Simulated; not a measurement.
Correlation energies from several functionals, in hartree. Species: Yb [Xe] 4f14 6s2; Eu17+ [Kr] 4d10; P3+ [Ne] 3s2. Calculated with a radial shooting solver on a logarithmic mesh with Libxc functionals: non-relativistic Kohn-Sham, exchange-only PBE, spin-polarised, spherical densities, point nucleus. Every spin shell is full or empty, so the densities are truly spherical. Functionals are evaluated on that one density, not self-consistently.

functional       Yb    Eu17+       P3+
PW92        -7.1069  -5.0863   -1.0000
VWN5        -7.1365  -5.1073   -1.0048
PZ          -7.1106  -5.0913  -0.99799
Wigner      -3.7639  -2.5296  -0.62890
Chachiyo    -7.0250  -5.0357  -0.98285
PBE         -4.1241  -2.7495  -0.44061
PBEsol      -4.6324  -3.1051  -0.52353
LYP         -3.7344  -2.5264  -0.51029
P86         -4.6506  -3.1705  -0.50690
PW91        -4.4320  -3.0021  -0.49070
revTPSS     -4.1649  -2.7730  -0.45722
SCAN        -4.1951  -2.7070  -0.44702
B95         -5.1126  -3.5391  -0.53637
Tao-Mo      -4.0253  -2.6672  -0.40120

Cost: 3 timed runs behind this took 0.1 to 0.28 s of wall time each, on one thread (processor not recorded).
